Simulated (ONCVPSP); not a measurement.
# Varying the ONCV potential for actinium

Base potential:

actinium, optimised norm-conserving Vanderbilt (ONCV), made with ONCVPSP 4.0.1 (PBE, scalar-relativistic). Core [Xe] 4f14 5d10, reference 6s2 6p6 6d1 7s2. Waves: 6s+7s: rc 2.55 bohr, ncon 3, nbas 6, qcut 5.5 1/bohr, 3 projectors, debl 1.7 Ha; 6p: rc 2.05 bohr, ncon 4, nbas 9, qcut 4.7 1/bohr, 3 projectors, debl 1.8 Ha; 6d: rc 3.35 bohr, ncon 4, nbas 7, qcut 3 1/bohr, 1 projector; f scattering state at 0.35 Ha: rc 2.60 bohr, ncon 4, nbas 8, qcut 4.5 1/bohr, 2 projectors, debl 0.4 Ha. Local part: polynomial inside 1.35 bohr (lpopt 3, dvloc0 0 Ha). Core correction: none.

In the f channel the program set the typed energies aside and used 0.001, 0.401 Ha.

All-electron outer shells of the reference configuration (PBE, scalar-relativistic, ld1.x):

| shell | level (eV) | outermost node (bohr) | outermost maximum (bohr) |
| --- | --- | --- | --- |
| 5d | -80.13 | 0.45 | 0.86 |
| 6s | -40.59 | 0.84 | 1.45 |
| 6p | -20.12 | 0.95 | 1.75 |
| 7s | -3.94 | 1.90 | 3.76 |
| 6d | -2.25 | 1.17 | 2.65 |

Cutoffs, loose and tight: the cutoffs (Ha) at which the residual kinetic energy of the hardest occupied pseudo-wave falls to 1 and 0.1 mHa per electron. They do not see the model core or the augmentation charge, which bear on the density cutoff. Test errors are all-electron minus pseudo excitation energies from the reference, over the configurations 6s2 6p6 6d1 7s1; 6s2 6p6 6d1 7s0; 6s2 6p6 6d0 7s0; 6s2 6p5 6d1 7s2. A dash means not determined; rows that change the core or the reference have their own tests. The largest error is taken over the tests solved by every variant that gives reliable tests at all: 6s2 6p5 6d1 7s2; 6s2 6p6 6d1 7s0; 6s2 6p6 6d1 7s1.

For the base: The cutoffs count occupied waves only; projector 1 of the f channel, the hardest unoccupied one, needs 37 Ha at the loose tolerance.

A true bound ghost makes a file unfit for plane-wave use even where its test errors are small: the radial tests pick states by their node count and pass the ghost by.

```csv
change,outcome,"cutoff, loose","cutoff, tight",bound ghosts,GHOST(+) flags above zero,largest test error (meV)
base,"generated, projector energies reset by the program",10 Ha,31 Ha,s,p,-16
functional PBEsol,"generated, projector energies reset by the program",10 Ha,32 Ha,s,p,-13
d: nproj 2,"generated, projector energies reset by the program",10 Ha,31 Ha,s,"p, d",-26
"local potential polynomial inside 1.35 bohr (lpopt 3, dvloc0 3.5 Ha)","generated, projector energies reset by the program",10 Ha,31 Ha,none,"s, p",-19
```

Time and hardware: 4 timed runs behind this needed 4.8 to 5.6 s of wall time each, on one thread (processor not recorded).
